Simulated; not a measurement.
Species: Ge III. Configuration: [Ar] 3d10 4s2.

All-electron calculation, scalar-relativistic Kohn-Sham, LDA (Slater exchange, Perdew-Zunger correlation), spin-polarised, spherical densities, finite nucleus; Fermi nuclear charge, rms radius 4.0742 fm. Program: a radial shooting solver on a logarithmic mesh with Libxc functionals.

Energy parts (hartree):
total: -2095.02552
kinetic: 2132.20701
electron-nucleus: -5030.49047
Hartree: 879.27052
exchange-correlation: -76.01257

Orbitals (lengths in bohr, moments of r in powers of bohr; r(max) is where P^2 peaks):
| orbital | occ. | eigenvalue (hartree) | r(max) | <r> |
|---|---|---|---|---|
| 1s | 2 | -402.8236 | 0.03078 | 0.04707 |
| 2s | 2 | -51.06471 | 0.1763 | 0.2104 |
| 2p | 6 | -44.76802 | 0.1412 | 0.1839 |
| 3s | 2 | -6.90163 | 0.5429 | 0.6254 |
| 3p | 6 | -4.97764 | 0.5430 | 0.6476 |
| 3d | 10 | -1.82066 | 0.5014 | 0.7321 |
| 4s | 2 | -1.08907 | 1.667 | 1.933 |

The highest occupied level is 4s at -29.635 eV. The density falls to 0.001 e/bohr^3 at r = 3.40 bohr. Summed over all electrons, <r^2> = 19.57 bohr^2, which gives a Langevin (diamagnetic) susceptibility term of -15.5 x 10^-6 cm^3/mol. The electron density at the nucleus is 3.194e+04 e/bohr^3 (large components only). For comparison, the ionisation energy in NIST's Atomic Spectra Database is 34.058 eV (measured). In exact Kohn-Sham theory the highest level is minus the ionisation energy, but local and semilocal functionals leave it too shallow, through self-interaction and a potential that decays too fast; potentials with the right tail come closer.

The run behind this took 0.17 s of wall time on one thread (processor not recorded).
